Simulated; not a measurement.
All-electron atom: Pu2+ in [Xe] 4f14 5d10 5f7 6s1 6p6 (not the ground configuration). Calculated with a radial shooting solver on a logarithmic mesh with Libxc functionals: Dirac Kohn-Sham, OLYP, spin-unpolarised, spherical densities, point nucleus; open shells fill j = l - 1/2 first.

X-ray form factor f0, the Fourier transform of the density (f0(0) = 92):

sin(theta)/lambda (1/angstrom)  f0 (electrons)
0.05                                    90.972
0.1                                     88.135
0.15                                    84.087
0.2                                     79.490
0.25                                    74.854
0.3                                     70.478
0.4                                     62.869
0.5                                     56.624
0.6                                     51.347
0.8                                     42.862
1                                       36.459
1.25                                    30.282
1.5                                     25.313
2                                       18.346

The calculation behind this took 0.29 s of wall time on one thread (processor not recorded).
